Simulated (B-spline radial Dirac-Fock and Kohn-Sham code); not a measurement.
Two-hole binding energies of Es⁴⁺

System: the Es⁴⁺ ion, [Rn] 5f9, inside a Watson sphere of charge -4 and radius 2.4 Å (a model of the Madelung potential; inside it an electron's potential energy is raised by 24.0 eV).

Input of the calculation (task.json; shells as n, l, electrons):

```json
{"items": [{
  "Z": 99,
  "q": 4,
  "cfg": [[1, 0, 2], [2, 0, 2], [2, 1, 6], [3, 0, 2], [3, 1, 6], [3, 2, 10], [4, 0, 2], [4, 1, 6], [4, 2, 10], [4, 3, 14], [5, 0, 2], [5, 1, 6], [5, 2, 10], [5, 3, 9], [6, 0, 2], [6, 1, 6]],
  "A": 252,
  "rrms": 5.8505,
  "watson": [-4, 2.4],
  "do": ["binding", "quiet", "double"]
}]}
```

Launch: `python xray_run.py task.json out`

Calculated with an atomic code on a B-spline grid, using ΔSCF Dirac-Fock with Breit, self-energy and vacuum polarisation, finite nucleus, configuration average. U is the two-hole binding energy less the two single-hole energies, the effective repulsion of the holes after relaxation. Each two-hole energy is an average over J within one jj subconfiguration.

```
          holes  E(a) (eV)  E(b) (eV)  E(ab) (eV)  U (eV)
   1s⁻¹ 2p1/2⁻¹   138424.5    25896.8    165057.7   736.4
   1s⁻¹ 2p3/2⁻¹   138424.5    20415.5    159334.5   494.5
   1s⁻¹ 3p3/2⁻¹   138424.5     5302.6    143892.4   165.2
   1s⁻¹ 3d5/2⁻¹   138424.5     4403.9    142976.7   148.2
        2p1/2⁻²    25896.8    25896.8     52292.2   498.5
   2s⁻¹ 2p3/2⁻¹    26824.8    20415.5     47548.0   307.7
        2p3/2⁻²    20415.5    20415.5     41174.5   343.6
   2s⁻¹ 3d5/2⁻¹    26824.8     4403.9     31374.2   145.5
   2p3/2⁻¹ 3s⁻¹    20415.5     7021.9           ?       ?
2p3/2⁻¹ 3d3/2⁻¹    20415.5     4652.3     25224.3   156.6
3d3/2⁻¹ 3d5/2⁻¹     4652.3     4403.9      9170.3   114.1
        3d5/2⁻²     4403.9     4403.9      8918.2   110.3
        4d3/2⁻²     1066.2     1066.2      2175.0    42.6
        5p3/2⁻²      300.4      300.4       624.1    23.3
```

**Question.** Give the missing two-hole energy and U.

**Answer.** E(ab) = 27582.5 eV and U = 145.1 eV.
